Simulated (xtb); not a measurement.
C$_{4}$H$_{12}$Cl$_{2}$In$_{2}$, singlet, from a rough starting geometry (GFN-xTB shapes and energies of metal compounds can be far from the true ones); xtb with GFN2-xTB.

Here is a job for xtb.
```
$ xtb mol.xyz --gfn 2 --opt vtight --json

# file mol.xyz
20

In     1.88443391     0.00083886     0.03087138
In    -1.88426320    -0.01523015    -0.04014544
Cl     0.00420921     1.64807100    -0.02580498
C      2.46372060     0.01430982     2.16962481
H      2.31052811    -0.98428528     2.53910722
H      1.86429133     0.66563536     2.66284143
H      3.60125664     0.28049749     2.26401027
C      2.48244253     0.01915682    -2.08181944
H      2.94755473    -0.98563210    -2.35140147
H      3.25751708     0.77346087    -2.30397886
H      1.64099967     0.17374576    -2.73357572
Cl     0.01616350    -1.65852935    -0.02002866
C     -2.51035967    -0.00717480     2.14543476
H     -3.03380002    -0.86571998     2.32932038
H     -3.07927182     0.87149308     2.33820282
H     -1.57356545     0.02779989     2.72869273
C     -2.50194424    -0.00859911    -2.12566590
H     -2.69121145    -0.99798169    -2.53365478
H     -1.69979778     0.43837728    -2.74301314
H     -3.42311285     0.59533587    -2.29255681
```

Question: What does xtb print? Leave out banner, timings and long lists.

Answer: 
```
   ID    Z sym.   atoms
    1   49 In     1, 2
    2   17 Cl     3, 12
    3    6 C      4, 8, 13, 17
    4    1 H      5-7, 9-11, 14-16, 18-20

           -------------------------------------------------
          |                Calculation Setup                |
           -------------------------------------------------

           -------------------------------------------------
          |                 G F N 2 - x T B                 |
           -------------------------------------------------

          ...................................................
          :                      SETUP                      :
          :.................................................:
          :  # basis functions                  68          :
          :  # atomic orbitals                  64          :
          :  # shells                           32          :
          :  # electrons                        48          :
          :  max. iterations                   250          :
          :  Hamiltonian                  GFN2-xTB          :
          :  restarted?                      false          :
          :  GBSA solvation                  false          :
          :  PC potential                    false          :
          :  electronic temp.          300.0000000     K    :
          :  accuracy                    1.0000000          :
          :  -> integral cutoff          0.2500000E+02      :
          :  -> integral neglect         0.1000000E-07      :
          :  -> SCF convergence          0.1000000E-05 Eh   :
          :  -> wf. convergence          0.1000000E-03 e    :
          :  Broyden damping             0.4000000          :
          :  net charge                          0          :
          :  unpaired electrons                  0          :
          ...................................................

 iter      E             dE          RMSdq      gap      omega  full diag
   1    -26.3954122 -0.263954E+02  0.221E+01    3.75       0.0  T
   2    -26.5040794 -0.108667E+00  0.525E+00    4.08       1.0  T
   3    -26.5116632 -0.758378E-02  0.843E+00    3.81       1.0  T
   4    -26.5236501 -0.119869E-01  0.130E+00    3.92       1.0  T
   5    -26.5311245 -0.747443E-02  0.374E-01    3.93       1.0  T
   6    -26.5316524 -0.527847E-03  0.405E-01    3.93       1.0  T
   7    -26.5316748 -0.223904E-04  0.110E-01    3.94       1.0  T
   8    -26.5317160 -0.412469E-04  0.266E-02    3.94       1.0  T
   9    -26.5317179 -0.192433E-05  0.219E-02    3.94       1.0  T
  10    -26.5317186 -0.710336E-06  0.982E-03    3.94       2.3  T
  11    -26.5317189 -0.237115E-06  0.627E-03    3.94       3.6  T
  12    -26.5317191 -0.180840E-06  0.287E-03    3.94       7.8  T
  13    -26.5317191 -0.125607E-07  0.978E-04    3.94      22.9  T
  14    -26.5317191 -0.774218E-09  0.343E-04    3.94      65.2  T

   *** convergence criteria satisfied after 14 iterations ***

         :::::::::::::::::::::::::::::::::::::::::::::::::::::
         ::                     SUMMARY                     ::
         :::::::::::::::::::::::::::::::::::::::::::::::::::::
         :: total energy             -26.299194484249 Eh    ::
         :: gradient norm              0.138618638163 Eh/a0 ::
         :: HOMO-LUMO gap              3.941561219517 eV    ::
         ::.................................................::
         :: SCC energy               -26.531584476193 Eh    ::
         :: -> isotropic ES            0.030880747766 Eh    ::
         :: -> anisotropic ES         -0.007449173692 Eh    ::
         :: -> anisotropic XC          0.009936339445 Eh    ::
         :: -> dispersion             -0.016178118841 Eh    ::
         :: repulsion energy           0.232389991944 Eh    ::
         :: add. restraining           0.000000000000 Eh    ::
         :: total charge              -0.000000000000 e     ::
         :::::::::::::::::::::::::::::::::::::::::::::::::::::

[...]
 * total energy  :   -26.3141930 Eh     change       -0.1307329E-05 Eh
 * total energy  :   -26.3141893 Eh     change        0.3783106E-05 Eh
 * total energy  :   -26.3141950 Eh     change       -0.5733190E-05 Eh
 * total energy  :   -26.3141954 Eh     change       -0.4042687E-06 Eh
 * total energy  :   -26.3141957 Eh     change       -0.2670291E-06 Eh
 * total energy  :   -26.3141961 Eh     change       -0.3984372E-06 Eh
 * total energy  :   -26.3141963 Eh     change       -0.2712184E-06 Eh
 * total energy  :   -26.3141967 Eh     change       -0.3762864E-06 Eh
 * total energy  :   -26.3141970 Eh     change       -0.2441142E-06 Eh
 * total energy  :   -26.3141972 Eh     change       -0.2906762E-06 Eh
 * total energy  :   -26.3141975 Eh     change       -0.2459673E-06 Eh
 * total energy  :   -26.3141976 Eh     change       -0.8093063E-07 Eh
   *** GEOMETRY OPTIMIZATION CONVERGED AFTER 68 ITERATIONS ***
         :: total energy             -26.314197575583 Eh    ::
[...]
     2  49 In       3.337     0.133   276.807    31.391
     3  17 Cl       1.516    -0.247   107.018    15.827
     4   6 C        3.621    -0.155    24.014     7.065
     5   1 H        0.925     0.066     2.131     2.283
     6   1 H        0.926     0.084     1.941     2.179
     7   1 H        0.925     0.062     2.173     2.305
     8   6 C        3.621    -0.155    24.013     7.065
     9   1 H        0.925     0.063     2.165     2.301
    10   1 H        0.925     0.065     2.140     2.288
    11   1 H        0.926     0.084     1.942     2.179
    12  17 Cl       1.516    -0.247   107.021    15.827
    13   6 C        3.621    -0.155    24.015     7.065
    14   1 H        0.925     0.062     2.179     2.308
    15   1 H        0.925     0.066     2.129     2.282
    16   1 H        0.926     0.083     1.944     2.180
    17   6 C        3.621    -0.155    24.013     7.065
    18   1 H        0.925     0.065     2.142     2.289
    19   1 H        0.926     0.083     1.943     2.180
    20   1 H        0.925     0.063     2.167     2.302

 Mol. C6AA /au·bohr⁶  :       8178.532967
 Mol. C8AA /au·bohr⁸  :     490495.707775
 Mol. α(0) /au        :        149.769761

Wiberg/Mayer (AO) data.
largest (>0.10) Wiberg bond orders for each atom

 ---------------------------------------------------------------------------
     #   Z sym  total        # sym  WBO       # sym  WBO       # sym  WBO
 ---------------------------------------------------------------------------
     1  49 In   3.002 --     4 C    0.811     8 C    0.811    12 Cl   0.537
                             3 Cl   0.537
     2  49 In   3.003 --    17 C    0.810    13 C    0.810     3 Cl   0.538
                            12 Cl   0.537
     3  17 Cl   1.317 --     2 In   0.538     1 In   0.537
     4   6 C    3.982 --     7 H    0.945     5 H    0.943     6 H    0.934
                             1 In   0.811     8 C    0.239
     5   1 H    0.995 --     4 C    0.943
     6   1 H    0.992 --     4 C    0.934
     7   1 H    0.996 --     4 C    0.945
     8   6 C    3.982 --     9 H    0.945    10 H    0.944    11 H    0.934
                             1 In   0.811     4 C    0.239
     9   1 H    0.996 --     8 C    0.945
    10   1 H    0.995 --     8 C    0.944
    11   1 H    0.992 --     8 C    0.934
    12  17 Cl   1.316 --     2 In   0.537     1 In   0.537
    13   6 C    3.982 --    14 H    0.946    15 H    0.943    16 H    0.934
                             2 In   0.810    17 C    0.239
    14   1 H    0.996 --    13 C    0.946
    15   1 H    0.995 --    13 C    0.943
    16   1 H    0.992 --    13 C    0.934
    17   6 C    3.982 --    20 H    0.945    18 H    0.944    19 H    0.934
                             2 In   0.810    13 C    0.239
    18   1 H    0.995 --    17 C    0.944
    19   1 H    0.992 --    17 C    0.934
    20   1 H    0.996 --    17 C    0.945
 ---------------------------------------------------------------------------

Topologies differ in total number of bonds
Writing topology from bond orders to xtbtopo.mol

molecular dipole:
                 x           y           z       tot (Debye)
 q only:        0.004       0.001       0.005
   full:        0.004       0.001       0.004       0.015
molecular quadrupole (traceless):
                xx          xy          yy          xz          yz          zz
 q only:        7.266      -0.084     -13.084       0.022       0.012       5.818
  q+dip:        4.580      -0.070     -13.859      -0.005       0.016       9.279
   full:       11.398      -0.077     -12.088       0.065       0.007       0.690

optimized geometry written to: xtbopt.xyz

           -------------------------------------------------
          | TOTAL ENERGY              -26.314197575583 Eh   |
          | GRADIENT NORM               0.000110528922 Eh/α |
          | HOMO-LUMO GAP               3.905638048165 eV   |
           -------------------------------------------------

normal termination of xtb
```
